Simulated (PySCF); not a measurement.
## Calculated NMR data

PySCF calculation with geometry from GFN2-xTB and shieldings: GIAO PBE0/pcSseg-1; non-relativistic Hamiltonian, no solvent, averaged over atoms made equivalent by symmetry, fast rotation or ring inversion, one conformer.

Chemical shifts δ = σref − σ; ¹H (31.72 ppm) and ¹³C (186.93 ppm) against TMS, all at this level. Splittings of carbon signals by F and P are missing where no couplings were computed. Where no couplings were computed, multiplicities follow the n + 1 count of equivalent neighbours, and m marks all less simple cases (inequivalent or close neighbours, rings, F or P nearby). Shifts are as computed. Against solution values, carbons near 30 ppm lie about +3 ppm off and those near 130 ppm about +5 ppm; carbons on Cl a further +6 ppm. Of 1211 compounds with measured shifts, 218 miss one by over three times the rms of a fit or turn the order of signals round; such compounds aren't used in these exercises. Carbons bonded to Cl come out too deshielded.

Compound 1 (C8H14O). ¹H NMR (600 MHz, computed): δ 2.32 (m, 2H), 2.30 (m, 2H), 2.11 (m, 2H), 1.29 (m, 2H), 1.27 (m, 1H), 1.22 (m, 2H), 1.09 (t, 3H). ¹³C{¹H} NMR (computed): δ 214.4, 44.7, 43.2, 37.7, 33.4, 14.7. Structure: `InChI=1S/C8H14O/c1-2-7-3-5-8(9)6-4-7/h7H,2-6H2,1H3`.

Compound 2 (C6H6ClFO). ¹H NMR (600 MHz, computed): δ 5.08 (m, 1H), 4.36 (s, 3H), 2.93 (m, 2H). ¹³C{¹H} NMR (computed): δ 168.6, 167.1, 105.0, 95.3, 60.0, 37.7. Structure: `COC1=C(Cl)C(F)=CC1`.

Time and hardware: of two timed runs behind this (PBE0/pcSseg-1 NMR shielding; inputs of 15 to 23 atoms), the shorter needed 31 s of wall time and the longer 1.7 min, on one thread (processor not recorded).
